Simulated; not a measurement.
Results of a calculation; reference values are marked as such.
Correlation energies from several functionals, in hartree. Species: P [Ne] 3s2 3p3; Cm+ [Rn] 5f7 7s2; Rn [Rn]. Code: a radial shooting solver on a logarithmic mesh with Libxc functionals. Model: non-relativistic Kohn-Sham, PBE, spin-polarised, spherical densities, point nucleus. Every spin shell is full or empty, so the densities are truly spherical. Functionals are evaluated on that one density, not self-consistently.

functional,P,Cm+,Rn
PW92,-1.1127,-10.091,-8.9914
PZ,-1.1079,-10.095,-9.0018
Wigner,-0.68831,-5.0573,-4.6459
Chachiyo,-1.0902,-9.9791,-8.8947
PBEsol,-0.61603,-6.7100,-5.9524
LYP,-0.56727,-5.1890,-4.6683
AM05,-1.0070,-9.5430,-8.4811
TPSS,-0.53001,-6.0098,-5.3212
SCAN,-0.52345,-6.0830,-5.3452
B95,-0.60086,-7.5208,-6.6063
Tao-Mo,-0.47855,-5.8963,-5.2043

Run times: 3 timed runs behind this took 0.1 to 0.24 s of wall time each, on one thread (processor not recorded).
